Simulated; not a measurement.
`Cl[SiH2]C[SiH2]Cl` + `BNC` → `BN(C)[SiH2]Cl` + `C[SiH2]Cl` at 600 K and 1 bar (ligand exchange at the Si–C bond).

Computed with an electronic-structure code on PBE0-D4/def2-TZVP structures; ΔE is electronic, products minus reactants. CBS: MP2 limit from def2 TZ/QZ plus the TZ coupled-cluster correction, frozen cores. One conformer a species, not always the lowest.

| species | CCSD(T)/CBS energy (Eh) | H − E (kJ/mol) | S (J/(mol·K)) |
| --- | --- | --- | --- |
| `Cl[SiH2]C[SiH2]Cl` | -1539.49372 | 240.8 | 491.4 |
| `BNC` | -121.18426 | 242.2 | 328.7 |
| `BN(C)[SiH2]Cl` | -870.71740 | 291.0 | 452.8 |
| `C[SiH2]Cl` | -789.97638 | 190.1 | 364.9 |

H − E and S are ideal-gas, rigid-rotor, harmonic terms from PBE0-D4/def2-TZVP, for one conformer and one mirror image of each species. 1 Eh = 2625.50 kJ/mol, R = 8.31446 J/(mol·K).

Task: By hand: ΔE, ΔH, ΔS and ΔG.

Result: ΔE = (-870.71740) + (-789.97638) − (-1539.49372) − (-121.18426) = -0.01580 Eh = -41.5 kJ/mol. Δ(H − E) = 291.0 + 190.1 − 240.8 − 242.2 = -1.9, so ΔH = -43.4 kJ/mol. ΔS = 452.8 + 364.9 − 491.4 − 328.7 = -2.4 J/(mol·K). ΔG = -43.4 − 600 × (-2.4)/1000 = -42.0 kJ/mol.

Task: By hand: the equilibrium constant, and the temperature at which ΔG would vanish if ΔH and ΔS stayed fixed.

Result: log₁₀ K = −ΔG/(RT ln 10) = 3.7. ΔG = 0 at ΔH/ΔS = 18083 K, far beyond where these terms or the molecules hold.

The number of gas molecules stays the same, so ΔS is small and ΔH decides. A doubt of 5 kJ/mol in ΔE shifts log₁₀ K by 0.4 here. Other conformers and mirror images would add mixing entropy, several J/(mol·K) or more a flexible species. Modes under 60 cm⁻¹, often nearly free rotors, make the harmonic entropy too high. These are equilibria of isolated gas molecules and say nothing of rates. Largest T1 diagnostic: 0.012 (customary marks: 0.02 for closed shells, 0.045 for open ones).

Wall times of runs on species here (8 to 12 atoms): PBE0-D4/def2-TZVP relaxation (4 runs), 4.7 to 40 s each on 2 to 4 threads, plus one NVIDIA H100 GPU for one of the runs; PBE0-D4/def2-TZVP vibrational analysis (4 runs), 28 s to 3.1 min each on 2 to 4 threads, plus one NVIDIA H100 GPU for one of the runs. They ran on Arm Neoverse V2 or Intel Xeon Platinum 8259CL (where recorded). Some hosts and some GPUs were shared, and the program was a development build.
